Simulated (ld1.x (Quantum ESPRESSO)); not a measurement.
## Scattering properties, TM potential for Ra

radium (Ra), norm-conserving Troullier–Martins (Kleinman–Bylander form), made with ld1.x (Quantum ESPRESSO) 7.5 (LDA (PZ), fully relativistic). Core [Rn], reference 6d0.5 7s1.5 7p0. Waves: 7p (bound, empty): rc 4.20 bohr; 6d (bound): rc 3.70 bohr; 5f channel at 0.25 Ry: rc 4.25 bohr; 7s (bound): rc 3.90 bohr. Local part: the s channel. Core correction: none.

Open shells are filled in proportion to 2j + 1 (rel_dist='average').

The phase is arctan(r·u′/u) with u = r·R(r), unwrapped; energies in Ry, scanned from -2 to 5 Ry. A pole is an energy at which the radial function vanishes at the test radius. The pseudo phase is shifted by a multiple of π to meet the all-electron one at the reference energy, and phase errors are pseudo minus all-electron; the curves can meet again beyond the range given. Levels narrower than the energy grid can be missing from the lists of poles.

| channel | radius (bohr) | reference energy (Ry) | poles, all-electron | poles, pseudo | unbroken range about the reference energy with phases within 0.05 rad | phase error 1 Ry above the reference energy (rad) |
| --- | --- | --- | --- | --- | --- | --- |
| s | 4.61 | -0.25 | 0.40, 3.40 | 0.36, 2.27, 4.54 | below 0.9 | -0.034 |
| p1/2 | 4.61 | -0.10 | -1.50, 0.91, 4.07 | 0.77, 3.65 | -1.4 to 0.9 | -0.047 |
| p3/2 | 4.61 | -0.07 | -1.07, 1.22, 4.55 | 0.81, 4.43 | -0.9 to 0.1 | -0.122 |
| d3/2 | 4.61 | -0.11 | 0.17, 2.38 | 0.18, 2.83 | below 0.7 | +0.149 |
| d5/2 | 4.61 | -0.09 | 0.22, 2.47 | 0.23, 2.91 | below 0.8 | +0.107 |
| f5/2 | 4.61 | 0.25 | 0.35, 1.79, 4.48 | 0.36, 2.65 | below 0.5 | +0.538 |
| f7/2 | 4.61 | 0.25 | 0.38, 1.81, 4.51 | 0.39, 2.71 | below 0.5 | +0.657 |

Note: ghost state, extra bound levels that the all-electron valence spectrum of the same l lacks: p3/2 at -322.7 eV. A true bound ghost makes a file unfit for plane-wave use.

Phases in the d5/2 channel:

| E (Ry) | all-electron | pseudo |
| --- | --- | --- |
| -2.00 | 1.412 | 1.413 |
| -1.52 | 1.387 | 1.387 |
| -1.04 | 1.341 | 1.341 |
| -0.56 | 1.219 | 1.221 |
| -0.08 | -0.747 | -0.747 |
| 0.40 | -1.682 | -1.672 |
| 0.88 | -2.030 | -1.941 |
| 1.36 | -4.134 | -3.600 |
| 1.84 | -4.582 | -4.491 |
| 2.32 | -4.690 | -4.635 |
| 2.80 | -4.758 | -4.701 |
| 3.28 | -4.837 | -4.749 |
| 3.76 | -5.043 | -4.801 |
| 4.24 | -7.111 | -4.887 |
| 4.72 | -7.683 | -5.208 |

The calculation behind this took 2.8 s of wall time on one thread (processor not recorded).
